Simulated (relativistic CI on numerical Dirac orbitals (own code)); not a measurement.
## Sensitivity of the levels of Mc to α and to the nuclear radius

Calculated at this level of theory: Dirac-Coulomb-Breit CI, orbitals from a KLI potential per configuration, valence Slater integrals scaled by 0.85, P86 correlation energy added to each configuration, derivatives by finite differences, QED left out (own radial code, finite nucleus).

Configuration list (outside the closed core [Rn] 5f14 6d10 7s2): 7p3, 7p2.7d, 7p2.8s, 7p2.8p, 7p2.8d, 7p2.6f, 7p.7d2, 7p2.7f. Levels of other configurations are missing.

With x = (α/α₀)² − 1 an excitation energy changes as ω = ω₀ + qx; K = 2q/ω₀ is the relative enhancement. Terms are leading LS components, so labels can repeat. The field-shift factor is F = δν/δ⟨r²⟩ for the transition from the lowest level.

Lowest level 7p3 2P°_3/2.

| Level | ω₀ (cm⁻¹) | q (cm⁻¹) | K | F (GHz/fm²) |
| --- | --- | --- | --- | --- |
| 7p2.8s 4P_1/2 | 18313.2 | -31230 | -3.41 | 259 |
| 7p2.8p 2P°_1/2 | 26567.6 | -28910 | -2.18 | 184 |
| 7p2.8p 2P°_3/2 | 29627.4 | -22240 | -1.5 | 159 |
| 7p2.7d 2D_3/2 | 31320.1 | -23790 | -1.52 | 174 |
| 7p2.7d 2D_5/2 | 31569.7 | -24930 | -1.58 | 176 |
| 7p2.6f 2F°_5/2 | 37578.9 | -25960 | -1.38 | 179 |
| 7p2.6f 2F°_7/2 | 37583.7 | -26100 | -1.39 | 180 |
| 7p2.8d 2D_3/2 | 38031.5 | -24240 | -1.27 | 176 |
| 7p2.8d 2D_5/2 | 38133.7 | -25330 | -1.33 | 177 |
| 7p3 4S°_3/2 | 38584.8 | 100700 | 5.22 | -232 |
| 7p2.7f 2F°_5/2 | 40714.7 | -25180 | -1.24 | 178 |
| 7p2.7f 2F°_7/2 | 40725.8 | -26090 | -1.28 | 180 |
| 7p3 2D°_5/2 | 42887.1 | 98010 | 4.57 | -221 |
| 7p3 2P°_1/2 | 48420.7 | 99040 | 4.09 | -214 |
| 7p2.8s 4P_3/2 | 59745.2 | 70370 | 2.36 | 67.3 |

For a near-neutral ion this model can misplace configurations by up to about 10,000 cm⁻¹ (more where the count of f electrons changes) and terms by 10 to 25 % of their spread. Rates follow the energies as ν³ (E1, M1) or ν⁵ (E2), so they and the lifetimes can be off by large factors. The fine structure of a lone outer electron comes out too small, for d and f at times inverted, and misplaced configurations move strength between like terms.
